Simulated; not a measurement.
`BNB(C)N` + `OB[SiH3]` → `BOB[SiH3]` + `CB(N)N`  (ligand exchange at a B–N bond)

Gas-phase electronic energies from the program, PBE0-D4/def2-TZVP geometries. CBS: MP2 limit from def2 TZ/QZ plus the TZ coupled-cluster correction, frozen cores. Functionals use def2-TZVPP. Each species was taken in one conformer, which may not be the lowest.

```csv
species,BHLYP energy (Eh)
`BNB(C)N`,-202.21858
`OB[SiH3]`,-392.59673
`BOB[SiH3]`,-418.06224
`CB(N)N`,-176.74607
```

**Question.** Work out ΔE.

**Answer.** ΔE = (-418.06224) + (-176.74607) − (-202.21858) − (-392.59673) = 0.00700 Eh = +4.4 kcal/mol. CCSD(T)/CBS gives +6.1 kcal/mol.

Largest T1 diagnostic among the species: 0.014.

At CCSD(T), def2-SVP lies +2.6 kcal/mol from the extrapolated value and def2-TZVPP +0.5 kcal/mol. In def2-TZVPP, CCSD(T) changes the Hartree–Fock value by +4.9 kcal/mol (the triples alone add +0.8 kcal/mol) and MP2 changes it by +4.7 kcal/mol.

Wall-clock times of runs on species here: PBE0-D4/def2-TZVP vibrational analysis (4 runs), 57 s to 2.9 min each. They ran on 2 to 4 threads of AMD EPYC 7R13 or Arm Neoverse V1. Shared hosts; development build.
